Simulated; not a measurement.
Species: Sg3+. Configuration: [Rn] 5f14 6d3. Calculated with a radial shooting solver on a logarithmic mesh with Libxc functionals: Dirac Kohn-Sham, BLYP, spin-unpolarised, spherical densities, finite nucleus; open shells fill j = l - 1/2 first; Fermi nuclear charge, rms radius 5.97 fm (estimated from 0.836 A^(1/3) + 0.57 fm).

Radial electron density D(r) = 4 pi r^2 rho(r):

```
   r/bohr * D(r) (the largest magnitude, 213, reaches the edge; | marks zero)
 0.001859 |                        *
  0.00252 |                               *
 0.003415 |                                      *
 0.004629 |                                           *
 0.006273 |                                              *
 0.008502 |                                            *
  0.01152 |                                         *
  0.01562 |                                       *
  0.02116 |                                            *
  0.02868 |                                                    *
  0.03887 |                                                    *
  0.05268 |                                             *
  0.07083 |                                               *
  0.09599 |                                                      *
   0.1301 |                                            *
   0.1763 |                                    *
   0.2389 |                                         *
   0.3238 |                          *
   0.4389 |               *
   0.5948 |               *
   0.8061 |          *
    1.093 |     *
    1.481 |  *
    2.007 |*
     2.72 *
    3.686 *
    4.995 *
     6.77 *
```

D(r) has 5 maxima, at r = 0.00648, 0.0339, 0.0968, 0.231, 0.532 bohr, and minima at 0.0146, 0.0594, 0.168, 0.464 bohr, inside which lie 2.18, 10.66, 30.38, 63.64 electrons.

The run behind this took 0.18 s of wall time on one thread (processor not recorded).
